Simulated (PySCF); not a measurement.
PySCF input:

```python
from pyscf import gto, scf, dft

mol = gto.M(
    atom='''
    B    -0.00000000   -0.00000000   -0.73649529
    N     0.00000000    0.00000000    0.52606806
    ''',
    basis='def2-tzvpd',
    charge=0,
    spin=2,
    symmetry='C2v',
    verbose=4,
)

mf = dft.UKS(mol, xc='m062x').density_fit(auxbasis='def2-universal-jkfit')
mf.grids.level = 4
mf.conv_tol = 1e-9
mf.max_cycle = 100
mf.max_memory = 1500
mf.kernel()
if not mf.converged:
    mf = mf.newton()
    mf.kernel(mf.make_rdm1())
mf.analyze()
```

### Question
Predict the final energy.

### Answer
-79.41084 Eh (M06-2X/def2-TZVPD).

This state (charge 0, triplet) is run at the relaxed geometry of the neutral singlet (B3LYP-D3(BJ)/def2-TZVP), not at its own. Experimentally the ³Π triplet is the ground state of BN, with the singlet just above it.
